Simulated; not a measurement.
Results of a calculation; reference values are marked as such.
All-electron atom: K2+ in [Ne] 3s2 3p(up 3, down 2).

Code: a radial shooting solver on a logarithmic mesh with Libxc functionals. Model: scalar-relativistic Kohn-Sham, PBE, spin-polarised, spherical densities, finite nucleus; Fermi nuclear charge, rms radius 3.4349 fm.

Energy parts (eV):
total: -16347.650
kinetic: 16446.954
electron-nucleus: -38537.147
Hartree: 6633.461
exchange-correlation: -890.918

Orbitals (lengths in bohr, moments of r in powers of bohr; <r^-3> diverges for s and p1/2):
| orbital | occ. | eigenvalue (eV) | <r^-3> | <r^4> |
|---|---|---|---|---|
| 1s up | 1 | -3546.273 | - | 0.0002014 |
| 1s down | 1 | -3546.018 | - | 0.0002013 |
| 2s up | 1 | -376.8235 | - | 0.05649 |
| 2s down | 1 | -376.6067 | - | 0.05637 |
| 2p up | 3 | -303.6585 | 155.1 | 0.04859 |
| 2p down | 3 | -303.3416 | 155.1 | 0.04847 |
| 3s up | 1 | -56.9228 | - | 4.905 |
| 3s down | 1 | -55.6291 | - | 5.000 |
| 3p up | 3 | -39.7782 | 16.11 | 7.835 |
| 3p down | 2 | -38.5599 | 15.96 | 8.131 |

The highest occupied level is 3p down at -38.560 eV. The electron density at the nucleus is 5215 e/bohr^3 (large components only). The spin density at the nucleus is -0.0372 e/bohr^3 (1s -0.2141, 2s 0.0879, 3s 0.0890). Spin moment in Bohr magnetons: 1. The density falls to 0.001 e/bohr^3 at r = 3.09 bohr.

Time and hardware: the run behind this took 0.09 s on one thread (processor not recorded).
